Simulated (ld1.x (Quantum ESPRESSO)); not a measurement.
Fm PAW: all-electron and pseudo phase curves

| Item | Value |
| --- | --- |
| Element | Fm (Z = 100) |
| Generator | ld1.x (Quantum ESPRESSO) 7.5 |
| Type | PAW |
| Functional | PBE |
| Relativity | scalar-relativistic |
| Frozen core | [Rn] |
| Valence charge | 14 |
| Reference configuration | 5f11 6d0 7s0 7p0 (charge +3) |
| Partial waves | 7s (bound, empty): rcut 2.65, rcutus 3.15 bohr; 7s channel at -0.15 Ry: rcut 2.65, rcutus 3.15 bohr; 7p (bound, empty): rcut 2.85, rcutus 3.95 bohr; 7p channel at 0.1 Ry: rcut 2.85, rcutus 3.95 bohr; 6d (bound, empty): rcut 2.45, rcutus 2.80 bohr; 6d channel at -0.8 Ry: rcut 2.45, rcutus 2.80 bohr; 5f (bound): rcut 1.05, rcutus 1.45 bohr; 5f channel at 2.35 Ry: rcut 1.05, rcutus 1.45 bohr |
| Local potential | all-electron potential smoothed inside 2.10 bohr (lloc = -1) |
| Core correction | Bessel-smoothed model core, default radius (core density twice the valence density) |
| Augmentation charge | GAUSS, radius 1.15 bohr |

The phase is arctan(r·u′/u) with u = r·R(r), unwrapped; energies in Ry, scanned from -5 to 5 Ry. A pole is an energy at which the radial function vanishes at the test radius. The pseudo phase is shifted by a multiple of π to meet the all-electron one at the reference energy, and phase errors are pseudo minus all-electron; the curves can meet again beyond the range given. Levels narrower than the energy grid can be missing from the lists of poles.

Q: For each channel, where are the poles, and over which energies does the pseudopotential scatter like the atom?

A:

| channel | radius (bohr) | reference energy (Ry) | poles, all-electron | poles, pseudo | unbroken range about the reference energy with phases within 0.05 rad | phase error 1 Ry above the reference energy (rad) |
| --- | --- | --- | --- | --- | --- | --- |
| s | 4.32 | -1.81 | -1.58, 1.47 | -1.58, 1.45, 4.38 | below 2.7 | -0.000 |
| p | 4.32 | -1.26 | -3.89, -0.68, 2.71 | -2.44, -0.68, 2.48 | -2.4 to 3.0 | +0.000 |
| d | 4.32 | -1.73 | -1.66, 0.71, 4.49 | -1.66, 0.72, 4.67 | below 2.2 | +0.000 |
| f | 4.32 | -2.56 | -2.56, 0.08, 2.86 | -2.56, 0.08, 2.86 | the whole range | +0.000 |

Note: ghost states, extra bound levels that the all-electron valence spectrum of the same l lacks: s at -102.3 eV, p at -33.4 eV. A true bound ghost makes a file unfit for plane-wave use.

Phases in the p channel:

```tsv
E (Ry)	all-electron	pseudo
-5.00	1.447	1.447
-4.74	1.442	1.442
-4.48	1.436	1.437
-4.22	1.429	1.430
-3.96	1.413	1.423
-3.70	-1.724	1.414
-3.44	-1.736	1.403
-3.18	-1.749	1.389
-2.92	-1.766	1.371
-2.66	-1.789	1.344
-2.40	-1.821	-1.793
-2.14	-1.873	-1.868
-1.88	-1.976	-1.973
-1.62	-2.272	-2.270
-1.36	-3.646	-3.645
-1.10	-4.463	-4.463
-0.84	-4.654	-4.653
-0.58	-4.743	-4.743
-0.32	-4.807	-4.807
-0.06	-4.871	-4.871
0.20	-4.957	-4.957
0.46	-5.119	-5.119
0.72	-5.615	-5.619
0.98	-6.960	-6.976
1.24	-7.490	-7.501
1.50	-7.653	-7.663
1.76	-7.731	-7.741
2.02	-7.779	-7.791
2.28	-7.812	-7.828
2.54	-7.839	-7.861
2.80	-7.862	-7.894
3.06	-7.883	-7.936
3.32	-7.905	-8.007
3.58	-7.930	-8.204
3.84	-7.960	-9.866
4.10	-8.002	-10.736
4.36	-8.072	-10.867
4.62	-8.223	-10.920
4.88	-8.770	-10.952
```

Run time: the run behind this took 2.9 s of wall time on one thread (processor not recorded).
